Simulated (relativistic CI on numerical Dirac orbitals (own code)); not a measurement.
**Energy levels of No6+**

These numbers are calculated, not measured: Dirac-Coulomb-Breit CI, KLI orbitals optimised for each configuration, model QED (radiative potential, 1s self-energy scaled to tabulated hydrogen-like ionisation energies), valence Slater integrals scaled by 0.8 (own radial code, finite nucleus).

Configuration list (outside the closed core [Rn]): 5f¹⁰.

The lowest level is 5f¹⁰ ⁵I8, with 69 % of that term; Hund's rules for 5f¹⁰ give ⁵I with J = 8, in agreement.

```csv
No.,Configuration,Term,J,E (eV),%,jj configuration (%)
1,5f¹⁰,⁵I,8,0.0000,69,5f7/2^4 (87)
2,5f¹⁰,³G,5,1.6189,45,5f7/2^4 (91)
3,5f¹⁰,³D,2,1.9268,29,5f7/2^4 (96)
4,5f¹⁰,⁵I,7,2.1038,85,5f5/2^5 5f7/2^5 (91)
5,5f¹⁰,³H,6,2.2301,42,5f7/2^4 (65)
6,5f¹⁰,³F,4,2.7947,40,5f7/2^4 (77)
7,5f¹⁰,³F,4,3.0465,28,5f7/2^4 (71)
8,5f¹⁰,³K,8,3.2941,30,5f5/2^5 5f7/2^5 (79)
9,5f¹⁰,⁵I,5,3.4415,37,5f5/2^5 5f7/2^5 (84)
10,5f¹⁰,⁵S,2,3.6737,40,5f5/2^5 5f7/2^5 (57)
11,5f¹⁰,⁵G,6,3.7215,57,5f5/2^5 5f7/2^5 (64)
12,5f¹⁰,³G,4,3.7669,32,5f5/2^5 5f7/2^5 (85)
13,5f¹⁰,⁵F,3,3.9821,58,5f5/2^5 5f7/2^5 (93)
14,5f¹⁰,³D,1,4.0687,49,5f5/2^5 5f7/2^5 (96)
15,5f¹⁰,³L,9,4.2873,82,5f5/2^5 5f7/2^5 (99)
16,5f¹⁰,⁵G,5,4.2994,43,5f5/2^5 5f7/2^5 (79)
17,5f¹⁰,³F,2,4.3657,44,5f5/2^5 5f7/2^5 (66)
18,5f¹⁰,³K,7,4.5761,43,5f5/2^5 5f7/2^5 (82)
19,5f¹⁰,⁵D,4,4.7789,27,5f5/2^5 5f7/2^5 (62)
20,5f¹⁰,³F,3,4.8861,38,5f5/2^5 5f7/2^5 (92)
21,5f¹⁰,³M,10,5.0239,90,5f5/2^5 5f7/2^5 (94)
22,5f¹⁰,³H,6,5.1779,39,5f5/2^5 5f7/2^5 (54)
23,5f¹⁰,¹H,5,5.4503,23,5f5/2^5 5f7/2^5 (62)
24,5f¹⁰,³H,6,5.4586,28,5f5/2^5 5f7/2^5 (52)
25,5f¹⁰,⁵D,3,5.5890,36,5f5/2^5 5f7/2^5 (85)
26,5f¹⁰,³P,0,5.7236,67,5f7/2^4 (45)
27,5f¹⁰,⁵F,2,5.8885,43,5f5/2^4 5f7/2^6 (49)
28,5f¹⁰,¹L,8,5.9284,43,5f5/2^5 5f7/2^5 (67)
29,5f¹⁰,³G,5,5.9844,30,5f5/2^4 5f7/2^6 (57)
30,5f¹⁰,¹G,4,5.9910,37,5f5/2^5 5f7/2^5 (81)
31,5f¹⁰,³I,6,6.0493,38,5f5/2^5 5f7/2^5 (66)
32,5f¹⁰,³P,1,6.2367,63,5f5/2^4 5f7/2^6 (49)
33,5f¹⁰,¹K,7,6.2413,39,5f5/2^5 5f7/2^5 (53)
34,5f¹⁰,³G,3,6.3965,38,5f5/2^4 5f7/2^6 (76)
35,5f¹⁰,¹G,4,6.4268,24,5f5/2^4 5f7/2^6 (55)
36,5f¹⁰,³K,8,6.4490,34,5f5/2^4 5f7/2^6 (91)
37,5f¹⁰,¹D,2,6.4638,30,5f5/2^4 5f7/2^6 (62)
38,5f¹⁰,³F,2,6.5982,52,5f5/2^5 5f7/2^5 (51)
39,5f¹⁰,³I,7,6.8766,40,5f5/2^4 5f7/2^6 (62)
40,5f¹⁰,³G,4,6.9342,31,5f5/2^4 5f7/2^6 (51)
41,5f¹⁰,¹D,2,6.9439,28,5f5/2^4 5f7/2^6 (85)
42,5f¹⁰,⁵G,4,6.9457,60,5f5/2^4 5f7/2^6 (92)
43,5f¹⁰,⁵D,1,7.0439,56,5f5/2^4 5f7/2^6 (50)
44,5f¹⁰,³G,3,7.1309,30,5f5/2^5 5f7/2^5 (55)
45,5f¹⁰,³M,9,7.1465,82,5f5/2^4 5f7/2^6 (99)
```

Energies count from the lowest computed level. Filled j subshells are mostly left out of the jj labels.

The mean weight of the leading LS term, summed over parents, in these 45 levels is 44 %, and that of the leading jj configuration (from the same eigenvectors) 72 %, so jj coupling describes them better and the LS labels are nominal.

One configuration and one scale for all Slater integrals: terms of lower spin can come out thousands of cm⁻¹ low, and their order can be wrong.

LS names give the leading component of a level, which can be under half, so a name can repeat, a term be missing and a line seem to break the LS rules.

Cost: the calculation behind this needed 0.13 s on one thread (processor not recorded).
